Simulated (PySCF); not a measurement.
**Correlation energy of Po³⁺ (polonium, charge +3)**

[Xe] 4f14 5d10 6s2 6p1, 2P determinant. Computed with PySCF 2.14 in aug-cc-pVTZ-DK3, with the spin-free X2C one-electron Hamiltonian (Gaussian nucleus). Frozen: [Xe] 4f14 5d10; 3 electrons correlated.

```tsv
level	correlation energy (mhartree)
CCSD	-36.80
(T)	-0.32
CCSD(T)	-37.12
```

Diagnostics: T1 = 0.0051, D1 = 0.0115, largest double amplitude 0.071.

Problem. Is a single reference adequate?

Solution. Mostly. T1 lies below 0.03, but a double amplitude of this size points to a near-degeneracy that CCSD handles and MP2 describes poorly.
